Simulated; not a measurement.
All-electron atom: Po49+ in [Ar] 3d10 4s2 4p5 (the NIST ground configuration).

Calculated with a radial shooting solver on a logarithmic mesh with Libxc functionals: scalar-relativistic Kohn-Sham, PBE, spin-unpolarised, spherical densities, point nucleus.

Energy parts (eV):
total: -556781.81
kinetic: 640495.24
electron-nucleus: -1296426.97
Hartree: 107328.91
exchange-correlation: -8178.98

Orbitals (lengths in bohr, moments of r in powers of bohr; r(max) is where P^2 peaks):
orbital,occ.,eigenvalue (eV),<1/r>,r(max)
1s,2,-95858.12,105.4,0.009470
2s,2,-19393.02,24.79,0.05520
2p,6,-16916.09,21.56,0.04620
3s,2,-6539.239,9.318,0.1547
3p,6,-5829.519,8.396,0.1550
3d,10,-5153.747,7.862,0.1259
4s,2,-3095.843,4.516,0.3283
4p,5,-2831.129,4.158,0.3405

The highest occupied level is 4p at -2831.1 eV. The density falls to 0.001 e/bohr^3 at r = 0.88 bohr.

The run behind this took 0.1 s on one thread (processor not recorded).
